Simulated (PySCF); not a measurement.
This PySCF input asks for the NMR shieldings of `C[CH2][Ge@H]([CH3])[O]C`, C4H12GeO; the geometry comes from PBE0-D3(BJ)/def2-SVP.

```python
import basis_set_exchange as bse
import numpy as np
from pyscf import gto, dft
from pyscf.prop import nmr

atoms = """
C    -1.255012   -1.643031   -0.113773
C    -0.723155   -0.782017    1.025479
Ge    0.061511    0.899955    0.402145
C    -1.166809    1.963961   -0.654237
O     1.383263    0.507227   -0.745204
C     2.473625   -0.252534   -0.324680
H    -0.469973   -1.852748   -0.857259
H    -2.080686   -1.146466   -0.647532
H    -1.635900   -2.611774    0.247275
H     0.049685   -1.321222    1.598464
H    -1.518736   -0.536282    1.749341
H     0.672098    1.694901    1.584677
H    -2.049299    2.244279   -0.060636
H    -0.671430    2.879134   -1.006535
H    -1.496053    1.387655   -1.530754
H     3.039863    0.227185    0.499132
H     3.168966   -0.379875   -1.170987
H     2.188101   -1.267463    0.019135
"""
names = dict.fromkeys(["C", "Ge", "O", "H"], "pcSseg-1")
basis = {el: gto.basis.parse(bse.get_basis(n, elements=[el], fmt="nwchem")) for el, n in names.items()}
mol = gto.M(atom=atoms, basis=basis, charge=0, verbose=0)
mf = dft.RKS(mol, xc="HYB_GGA_XC_WB97X_D")
mf.grids.level = 2
mf.grids.alignment = dft.numint.BLKSIZE   # the property module wants whole blocks of grid points
mf.conv_tol = 1e-9
mf.kernel()

calc = nmr.RKS(mf)   # GIAO
C = mf.mo_coeff
Co = C[:, mf.mo_occ > 0]
resp = mf.gen_response(singlet=True, hermi=2)
def vind(x):   # induced exchange potential for any number of trial vectors
    d = np.einsum("pi,xij,qj->xpq", C, 2 * x.reshape(-1, C.shape[1], Co.shape[1]), Co, optimize=True)
    return np.einsum("xpq,pi,qj->xij", resp(d - d.transpose(0, 2, 1)), C, Co, optimize=True).ravel()
mo1, _ = nmr.rhf.solve_mo1(calc, with_cphf=vind)
sigma = calc.kernel(mo1)
for i, s in enumerate(sigma):   # ppm
    print("%2d %-2s %9.2f" % (i, mol.atom_pure_symbol(i), np.trace(s) / 3))
```

Q: What does it print?

A: 
```
 0 C     176.08
 1 C     177.68
 2 Ge   1265.33
 3 C     189.73
 4 O     342.47
 5 C     130.05
 6 H      30.22
 7 H      30.50
 8 H      30.14
 9 H      30.24
10 H      31.06
11 H      26.45
12 H      31.60
13 H      30.92
14 H      30.77
15 H      28.04
16 H      27.62
17 H      27.99
```

These numbers come from an equivalent density-fitted implementation of the same equations, which agrees with the script to about 0.01 ppm for H and up to a few tenths of a ppm for heavy atoms, so last digits may differ.

Q: Turn these shieldings into chemical shifts. References, each an isolated molecule treated in the same way: TMS for $^{13}$C (σref 184.54), $^{1}$H (σref 31.38); $^{73}$Ge (σref 1329.87) vs GeMe4; H2O for $^{17}$O (σref 333.19).

A: Averaging equivalent atoms: C 5: 54.5; C 0: 8.5; C 1: 6.9; C 3: -5.2; Ge 2: 65; O 4: -9.3; H 11: 4.93; H 15/16/17: 3.50; H 9: 1.14; H 6/7/8: 1.09; H 10: 0.32; H 12/13/14: 0.28 ppm. Experimental scales use liquid or dissolved standards, which lie at an offset from isolated H2O (liquid H2O: subtract about 36 ppm).

Relativistic effects, spin–orbit coupling among them, are left out; they matter for Ge and for the light atoms bonded to it.

Size and cost of the density-fitted run: 186 basis functions, 61 s wall time on 1 thread of an Arm Neoverse N1, shared host; peak memory 1.1 GiB.
